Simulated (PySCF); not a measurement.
Isomers of C4H9F3Si. Level of theory: TDDFT wB97X-D/def2-SVPD, vertical, gas phase, core orbitals frozen in the response (PySCF 2.14.0, density-fitted response routines). Geometries: GFN2-xTB; one conformer of each isolated species. Triplets are in the Tamm–Dancoff approximation. 'Strongest' means the level of largest summed f among the lowest 8 singlets; it needn't be the same kind of state in each.

Question: Rank by computed HOMO–LUMO gap, lowest first.
A. `FCCCC[SiH](F)F`
B. `C[C@@](F)(CF)[SiH2]CF`
C. `FC(F)C[C@H](F)C[SiH3]`
D. `C[C@@H](CF)C(F)(F)[SiH3]`
E. `C[SiH2]CC(F)(F)CF`

Answer: B (12.27 eV), D (12.55 eV), C (12.75 eV), A (12.94 eV), E (13.12 eV).

```tsv
SMILES	gap (eV)	α (au)	T1 (eV)	LUMO (eV)	strongest (eV)	S1 mainly
C[C@@](F)(CF)[SiH2]CF	12.27	76.5	7.30	2.02	9.06	H→L (25%)
C[C@@H](CF)C(F)(F)[SiH3]	12.55	76.4	7.70	2.15	8.93	H→L+3 (56%)
FC(F)C[C@H](F)C[SiH3]	12.75	78.3	8.09	1.95	9.42	H→L (86%)
FCCCC[SiH](F)F	12.94	72.6	7.95	2.17	9.71	H→L+1 (57%)
C[SiH2]CC(F)(F)CF	13.12	76.6	8.44	2.06	9.51	H→L (79%)
```

H and L stand for HOMO and LUMO.

- `C[C@@](F)(CF)[SiH2]CF`: Löwdin shares by element: HOMO carbon 35% or more, silicon 18%, fluorine 18% or more (atoms not listed hold the other 29%); LUMO silicon 34%, hydrogen 20% or more, carbon 11% or more (atoms not listed hold the other 36%).
- `C[C@@H](CF)C(F)(F)[SiH3]`: Löwdin shares by element: HOMO fluorine 30% or more, carbon 26% or more, silicon 17% (atoms not listed hold the other 26%); LUMO silicon 28%, carbon 19% or more, hydrogen 6% or more (atoms not listed hold the other 47%).
- `FC(F)C[C@H](F)C[SiH3]`: Löwdin shares by element: HOMO carbon 49% or more, silicon 19% (atoms not listed hold the other 32%); LUMO silicon 36%, hydrogen 16% or more, carbon 12% or more (atoms not listed hold the other 36%).
- `FCCCC[SiH](F)F`: Löwdin shares by element: HOMO carbon 46% or more, silicon 15% (atoms not listed hold the other 40%); LUMO carbon 32% or more, silicon 14% (atoms not listed hold the other 55%).
- `C[SiH2]CC(F)(F)CF`: Löwdin shares by element: HOMO carbon 52% or more, silicon 22%, hydrogen 6% or more (atoms not listed hold the other 20%); LUMO silicon 31%, carbon 19% or more, hydrogen 7% or more (atoms not listed hold the other 43%).

Time and hardware: 5 timed runs behind this (TDDFT wB97X-D/def2-SVPD; inputs of 17 atoms) took 1.8 to 2.4 min of wall time each (median 2.1 min), on one thread of Arm Neoverse N1 or Intel Xeon at 2.7 GHz. The hosts were shared with other jobs, which can slow a run.
